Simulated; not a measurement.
Species: Cn I. Configuration: [Hg] 5f14 6p4 6d10 7s2 7p2 (a chosen configuration; the ground configuration is not known). Method: Dirac Kohn-Sham, LDA (Slater exchange, Perdew-Zunger correlation), spin-unpolarised, spherical densities, point nucleus; open shells are shared between the two j in proportion to 2j + 1; computed with a radial shooting solver on a logarithmic mesh with Libxc functionals.

Radial electron density D(r) = 4 pi r^2 rho(r):

```
   r/bohr * D(r) (the largest magnitude, 230, reaches the edge; | marks zero)
0.0005249 |         *
 0.000621 |           *
0.0007287 |             *
 0.000862 |               *
 0.001012 |                  *
 0.001197 |                     *
 0.001404 |                        *
 0.001661 |                            *
 0.001949 |                                *
 0.002306 |                                    *
 0.002706 |                                       *
 0.003201 |                                           *
 0.003757 |                                             *
 0.004409 |                                               *
 0.005215 |                                                *
  0.00612 |                                                *
 0.007239 |                                              *
 0.008496 |                                            *
  0.01005 |                                          *
  0.01179 |                                        *
  0.01395 |                                        *
  0.01637 |                                         *
  0.01937 |                                             *
  0.02273 |                                                 *
  0.02688 |                                                    *
  0.03155 |                                                     *
  0.03702 |                                                   *
   0.0438 |                                               *
  0.05139 |                                            *
   0.0608 |                                             *
  0.07135 |                                                  *
   0.0844 |                                                      *
  0.09904 |                                                     *
   0.1172 |                                              *
   0.1375 |                                       *
   0.1626 |                                      *
   0.1909 |                                         *
    0.224 |                                          *
   0.2649 |                                   *
   0.3109 |                        *
   0.3678 |                  *
   0.4316 |                 *
   0.5106 |                 *
   0.5992 |               *
   0.7088 |           *
   0.8318 |        *
   0.9839 |     *
    1.155 |    *
    1.366 |  *
    1.603 |  *
    1.881 | *
    2.225 |*
    2.611 |*
    3.089 *
    3.625 *
    4.288 *
    5.032 *
    5.952 *
    6.985 *
    8.263 *
    9.697 *
    11.47 *
    13.46 *
```

D(r) has 5 maxima, at r = 0.00547, 0.0306, 0.0893, 0.210, 0.487 bohr, and minima at 0.0134, 0.0539, 0.154, 0.415 bohr, inside which lie 2.26, 10.53, 30.34, 63.63 electrons.

Timing: the run behind this took 0.3 s of wall time on one thread of Intel Xeon Platinum 8488C. The host was shared, so the time is rough.
